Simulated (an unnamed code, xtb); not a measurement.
One start relaxed at several levels (xtb for GFN2-xTB, else the unnamed code in def2-TZVP; correlated levels with the program's default frozen cores; the unnamed code runs restricted): iminoborane (intended: SMILES B=N), all coordinates scaled by 1.25.

```xyz
4

B     -0.0302     0.5559    -0.4683
N      0.0599    -0.6112     0.5479
H     -0.1139     1.6320    -1.3978
H      0.0841    -1.5766     1.3182
```
Charge 0, spin multiplicity 1.

Bonds are judged by distance (1.2 times the sum of covalent radii, 1.32 for bridging hydrogen, 1.5 where pieces are held stiffly; atoms across a flat four-ring of two O, N, S or halogen bridges, and doubly bridged s-block atoms, are not joined).

| level | first stationary point | lowering from it (kcal/mol) | final structure | point group | B–N bonds (Å) | B–H bonds (Å) | N–H bonds (Å) | lowest mode (cm⁻¹) | rough cost (core-s, shared machine) |
|---|---|---|---|---|---|---|---|---|---|
| GFN2-xTB | minimum | 0.0 | same bonds | C∞v | 1.240 | 1.140 | 0.990 | 431 | - |
| HF | minimum | 0.0 | same bonds | C∞v | 1.219 | 1.166 | 0.978 | 560 | 10 |
| r2SCAN0 | minimum | 0.0 | same bonds | C∞v | 1.228 | 1.167 | 0.987 | 490 | 40 |
| MP2 | minimum | 0.0 | same bonds | C∞v | 1.243 | 1.169 | 0.994 | 446 | 40 |
| CCSD(T) | minimum | 0.0 | same bonds | C∞v | … | … | 0.994 | … | 200 |

**Question.** Estimate the withheld CCSD(T) entries.

**Answer.** 
- CCSD(T), B–N bonds (Å): 1.242
- CCSD(T), B–H bonds (Å): 1.173
- CCSD(T), lowest mode (cm⁻¹): 435
